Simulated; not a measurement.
Results of a calculation; reference values are marked as such.
All-electron atom: Ra I in [Rn] 5f2 (not the ground configuration).

Level of theory: non-relativistic Kohn-Sham, r2SCAN, spin-polarised, spherical densities, point nucleus; open shells are filled with parallel spins first (spin-orbit coupling, left out, can overturn this in heavy ions); meta-GGA in the generalised Kohn-Sham scheme; relativity is left out, which matters for an element this heavy (a radial shooting solver on a logarithmic mesh with Libxc functionals).

Energy parts (eV):
| part | energy |
|---|---|
| total | -628544.73 |
| kinetic | 628411.51 |
| electron-nucleus | -1492175.81 |
| Hartree | 246268.43 |
| exchange-correlation | -11048.86 |

Orbitals (lengths in bohr, moments of r in powers of bohr; r(90%) holds 90 % of the orbital's charge):
| orbital | occ. | eigenvalue (eV) | r(90%) |
|---|---|---|---|
| 1s down | 1 | -91655.65 | 0.0305 |
| 1s up | 1 | -91655.64 | 0.0305 |
| 2s down | 1 | -15756.59 | 0.110 |
| 2s up | 1 | -15756.59 | 0.110 |
| 2p down | 3 | -15211.31 | 0.0981 |
| 2p up | 3 | -15211.31 | 0.0981 |
| 3s up | 1 | -3903.228 | 0.262 |
| 3s down | 1 | -3903.159 | 0.262 |
| 3p up | 3 | -3640.029 | 0.254 |
| 3p down | 3 | -3639.968 | 0.254 |
| 3d up | 5 | -3149.269 | 0.229 |
| 3d down | 5 | -3149.228 | 0.229 |
| 4s up | 1 | -951.9460 | 0.552 |
| 4s down | 1 | -951.9348 | 0.552 |
| 4p up | 3 | -831.9199 | 0.559 |
| 4p down | 3 | -831.9063 | 0.559 |
| 4d up | 5 | -609.4413 | 0.572 |
| 4d down | 5 | -609.4199 | 0.572 |
| 4f up | 7 | -304.7642 | 0.592 |
| 4f down | 7 | -304.7185 | 0.592 |
| 5s up | 1 | -196.8772 | 1.16 |
| 5s down | 1 | -196.6209 | 1.16 |
| 5p up | 3 | -152.4906 | 1.23 |
| 5p down | 3 | -152.1939 | 1.23 |
| 5d up | 5 | -76.5321 | 1.44 |
| 5d down | 5 | -76.1402 | 1.44 |
| 6s up | 1 | -28.9452 | 2.74 |
| 6s down | 1 | -28.5030 | 2.75 |
| 6p up | 3 | -17.6719 | 3.17 |
| 6p down | 3 | -17.2563 | 3.18 |
| 5f up | 2 | -0.3762 | 18.1 |

The highest occupied level is 5f up at -0.376 eV. Virial ratio -V/T = 2.00021. Summed over all electrons, <r^2> = 293.6 bohr^2, which gives a Langevin (diamagnetic) susceptibility term of -233 x 10^-6 cm^3/mol. The density falls to 0.001 e/bohr^3 at r = 4.32 bohr.

Timing: the run behind this took 0.8 s (wall time) on one thread (processor not recorded).
